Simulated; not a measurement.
All-electron atom: Cs in [Xe] 6s1.

All-electron calculation, scalar-relativistic Kohn-Sham, PBEsol, spin-polarised, spherical densities, point nucleus; open shells are filled with parallel spins first (spin-orbit coupling, left out, can overturn this in heavy ions). Program: a radial shooting solver on a logarithmic mesh with Libxc functionals.

Energy parts (hartree):
part                       energy
total                  -7783.8103
kinetic                 8200.7729
electron-nucleus      -18839.9777
Hartree                 3044.2429
exchange-correlation    -188.8484

Orbitals (lengths in bohr, moments of r in powers of bohr; r(max) is where P^2 peaks):
orbital,occ.,eigenvalue (hartree),<r^2>,r(max),<r>
1s up,1,-1314.999,0.0009256,0.01679,0.02612
1s down,1,-1314.999,0.0009256,0.01679,0.02612
2s up,1,-206.2800,0.01484,0.09492,0.1122
2s down,1,-206.2799,0.01484,0.09492,0.1122
2p up,3,-185.0685,0.01178,0.07620,0.09823
2p down,3,-185.0684,0.01178,0.07620,0.09823
3s up,1,-42.87463,0.1023,0.2726,0.2992
3s down,1,-42.87450,0.1023,0.2726,0.2992
3p up,3,-36.04972,0.1024,0.2667,0.2971
3p down,3,-36.04959,0.1024,0.2667,0.2971
3d up,5,-26.02642,0.08845,0.2204,0.2736
3d down,5,-26.02630,0.08845,0.2204,0.2736
4s up,1,-8.08290,0.5451,0.6425,0.6949
4s down,1,-8.08264,0.5451,0.6425,0.6949
4p up,3,-5.90031,0.6227,0.6730,0.7397
4p down,3,-5.90001,0.6226,0.6730,0.7397
4d up,5,-2.72441,0.8162,0.7209,0.8371
4d down,5,-2.72399,0.8161,0.7209,0.8370
5s up,1,-0.98247,3.419,1.542,1.741
5s down,1,-0.98118,3.408,1.542,1.738
5p up,3,-0.49659,5.007,1.779,2.092
5p down,3,-0.49374,4.943,1.778,2.081
6s up,1,-0.08417,35.16,4.806,5.566

The highest occupied level is 6s up at -2.290 eV. Spin moment in Bohr magnetons: 1. For comparison, the ionisation energy in NIST's Atomic Spectra Database is 3.894 eV (measured). In exact Kohn-Sham theory the highest level is minus the ionisation energy, but local and semilocal functionals leave it too shallow, through self-interaction and a potential that decays too fast; potentials with the right tail come closer.

Run time: the calculation behind this took 0.32 s on one thread (processor not recorded).
